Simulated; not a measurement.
Results of a calculation; reference values are marked as such.
Ionisation ladder of tantalum, from Ta I to Ta IV. Each ion is in the ground configuration listed by NIST, and IE = E(next ion) - E(this ion). Code: a radial shooting solver on a logarithmic mesh with Libxc functionals. Model: Dirac Kohn-Sham, PBE, spin-unpolarised, spherical densities, finite nucleus; open shells are shared between the two j in proportion to 2j + 1; Fermi nuclear charge, rms radius 5.3507 fm.

species      configuration  E (hartree)  IE, Delta-SCF (eV)  -e(HOMO) (eV)   HOMO  <r> HOMO (bohr)  IE, NIST (eV)       kind  error (eV)
Ta I     [Xe] 4f14 5d3 6s2  -15623.6004               8.469          3.369  5d5/2             2.31          7.550       exp.      +0.920
Ta II    [Xe] 4f14 5d3 6s1  -15623.2892              14.970         10.235  5d5/2             2.14           16.2  semi-emp.      -1.230
Ta III       [Xe] 4f14 5d3  -15622.7390              23.593         18.026  5d5/2             2.01             23     theory      +0.493
Ta IV        [Xe] 4f14 5d2  -15621.8720              35.018         28.778  5d5/2             1.86             35     theory      +0.018

Reference values: NIST Atomic Spectra Database (exp. = measured, semi-emp. = semi-empirical, theory = theoretical value adopted there). Errors are taken from the NIST values before rounding. The ionisation energy per charge of the ion left behind rises most, in proportion, at Ta IV ([Xe] 4f14 5d2), from 7.864 to 8.755 eV. Spin polarisation and multiplet splitting are left out, so open shells lie too high by an amount that depends on their filling. Sharing an open shell by 2j + 1 raises it above the true ground level by a part of the spin-orbit splitting, which enters the differences from NIST.

Beside tabulated values, note that spin-unpolarised runs miss the spin-polarisation part of the exchange energy of open shells.

Timing: 5 timed runs behind this took 0.21 to 5.3 s of wall time each (median 0.23 s), on one thread (processor not recorded).
